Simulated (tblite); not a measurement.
C₄H₁₃NO₃Si₂.
Numbering: `[CH3:1][O:2][C:3](=[O:4])[CH2:5][CH2:6][Si@@H:7]([NH2:8])[O:9][SiH3:10]` (hydrogens: H11, H12, H13 on C1; H14, H15 on C5; H16, H17 on C6; H18 on Si7; H19, H20 on N8; H21, H22, H23 on Si10)

The geometry is computed with GFN2-xTB (gas phase).

Problem. What internal coordinates does the optimisation give?

Solution. 
| bond | length (bohr) |
| --- | --- |
| C1–O2 | 2.685 |
| O2–C3 | 2.537 |
| C3=O4 | 2.274 |
| C3–C5 | 2.846 |
| C5–C6 | 2.895 |
| C6–Si7 | 3.593 |
| Si7–N8 | 3.254 |
| Si7–O9 | 3.059 |
| O9–Si10 | 3.057 |
| C1–H11, C1–H12, C1–H13 | 2.061 |
| C5–H14 | 2.060 |
| C5–H15 | 2.058 |
| C6–H16 | 2.060 |
| C6–H17 | 2.060 |
| Si7–H18 | 2.769 |
| N8–H19, N8–H20 | 1.903 |
| Si10–H21, Si10–H22, Si10–H23 | 2.763 |

Bonds in one row agree within 0.02 bohr and their mean is given. A selection of angles:
| angle | degrees |
| --- | --- |
| C1–O2–C3 | 117.9 |
| O2–C3–O4 | 123.8 |
| O2–C3–C5 | 110.8 |
| O4–C3–C5 | 125.4 |
| C3–C5–C6 | 108.8 |
| C5–C6–Si7 | 112.3 |
| C6–Si7–N8 | 106.7 |
| C6–Si7–O9 | 111.4 |
| N8–Si7–O9 | 106.4 |
| Si7–O9–Si10 | 162.0 |
| H19–N8–Si7 | 119.4 |
| H20–N8–Si7 | 118.4 |

Torsions: C1–O2–C3–O4 -1° (synperiplanar); O2–C3–C5–C6 -94° (anticlinal); C3–C5–C6–Si7 -178° (antiperiplanar); C5–C6–Si7–N8 -61° (synclinal); C6–Si7–O9–Si10 -48° (synclinal).

Si10 (oxygen-bound silicon) is distorted tetrahedral (angles from 105.4° to 112.5°). N8 (silicon-bound nitrogen) has angles 119.4°, 118.4° and 110.2°, sum 348.1°, 0.24 Å off the plane of its three neighbours. Of the pairs four or more bonds apart, O4···H12 is among the closest relative to their van der Waals radii: 2.22 Å, 82 % of the sum of Bondi's values. O9 (siloxane oxygen) is bent (angle 162.0°). The C–C distances run from 1.506 Å (C3–C5, drawn single) to 1.532 Å (C5–C6, drawn single), a spread of 0.026 Å. Si7 (oxygen-bound silicon) is distorted tetrahedral (angles from 103.1° to 117.8°). The 3 C–O bonds span 1.203 Å (C3=O4, drawn double) to 1.421 Å (C1–O2, drawn single), a spread of 0.218 Å.

Point group: C1 (no symmetry element, even within 0.4 Å). GFN2-xTB frequencies show an imaginary mode (34i cm⁻¹), so the point is no minimum at that level. Torsions: C1–O2–C3–O4 -1°, O2–C3–C5–C6 -94°, C3–C5–C6–Si7 -178°, C5–C6–Si7–N8 -61°, C6–Si7–N8–H -55° and 166°. 3 starts were optimised and ended at 0.00, 0.81 and 1.98 kcal/mol (GFN2-xTB); the lowest of these is shown.

Wall-clock times with 23 atoms in the input: GFN2-xTB harmonic vibrations run, 1.1 s; GFN2-xTB geometry optimisation, 1.7 s. They ran on one thread of Arm Neoverse V2. This isn't a like-for-like benchmark. The hosts were shared with other jobs.
